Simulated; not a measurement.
Reactions of C₄H₈F₂, SMILES `CCC(F)CF`.

Computed with an electronic-structure code on PBE0-D4/def2-TZVP structures; ΔE is electronic, products minus reactants. CCSD(T)/CBS adds triple-zeta CCSD(T) − MP2 to the extrapolated MP2 energy (def2 sets, frozen cores). This one scheme is used for every species, atoms too. For atomizations the MP2-based limit and the directly extrapolated one differ by several kJ/mol either way, and by 10 to 25 for some Ge, Se and Sn compounds, so smaller differences from it don't rank the levels. DFT in def2-TZVPP. Open shells (•) are unrestricted, without spin–orbit coupling. Spin–orbit coupling would lower the free atoms: a little for C, F. For Ge outer-core shells are correlated without core-valence functions, so the limit isn't a true one: a few kJ/mol of doubt a bond, and 10 to 20 or more in all where bonds break to atoms. Scalar relativity is left out up to krypton. Each species was taken in one conformer, which may not be the lowest.

```tsv
reaction	B2PLYP (eV)	MP2/CBS(def2) (eV)	PBE-D4 (eV)	CCSD(T)/CBS(def2) (eV)
`CCC(F)CF` + `C[O][GeH]([OH])[O]C` → `CC[O][GeH]([O]C)[O]C` + `FCCF`	0.61	0.72	0.61	0.67
`CCC(F)CF` → `CC(F)CF` + `[CH2]` (triplet)	4.40	4.64	4.56	4.52
`CCC(F)CF` + H₂ → `CCC(C)F` + H–F	-1.11	-1.24	-1.05	-1.18
`CCC(F)CF` → 4 C• + 2 F• + 8 H•	56.66	58.13	58.55	57.21
`CCC(F)CF` + `OC(F)F` → `FCC(F)OC(F)F` + `CC`	0.29	0.39	0.31	0.35
`CCC(F)CF` → `CCCF` + `[CH]F`	3.92	4.23	4.09	3.96
`CCC(F)CF` + H–F → `FCC(F)CF` + CH₄	0.36	0.61	0.38	0.51
```

Largest T1 diagnostic: 0.018, for `[CH]F`.

Wall times of runs on species here (2 to 20 atoms): PBE-D4/def2-TZVPP single point (16 runs), 0.1 to 3.5 s each on 2 to 6 threads, plus one NVIDIA H100 GPU for 3 of the runs; PBE0-D4/def2-TZVP vibrational analysis (13 runs), 0.15 s to 3.2 min each on 2 to 4 threads. They ran on various AMD EPYC, Arm Neoverse and Intel Xeon processors (where recorded). Some hosts and some GPUs were shared, so the times are rough. The program was a development build.
